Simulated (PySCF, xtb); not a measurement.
Al2(mu-OH)2(Br)4 (Al2Br4H2O2), SMILES [OH][Al]([Br])[Br].[OH][Al]([Br])[Br] (of the two monomers; the molecule is their bridged dimer), neutral, multiplicity 1.

GFN2-xTB run with xtb at its own geometry gives an orbital gap of 5.50 eV and a dipole moment of 0.03 D.

Coordinates come from a B3LYP-D3(BJ)/def2-SVP optimisation. A frequency run showed that this geometry is not a minimum. The isomer is the one that the SMILES or the coordinates give; other isomers of the formula were not compared. One conformer was computed; it need not be the lowest.

Problem. What does M06-2X/def2-SVP run with PySCF give? (Estimate from the structure and the level; the computed values follow.)

Solution. gap 9.42 eV (levels -9.50 and -0.08 eV), dipole 0.00 D.
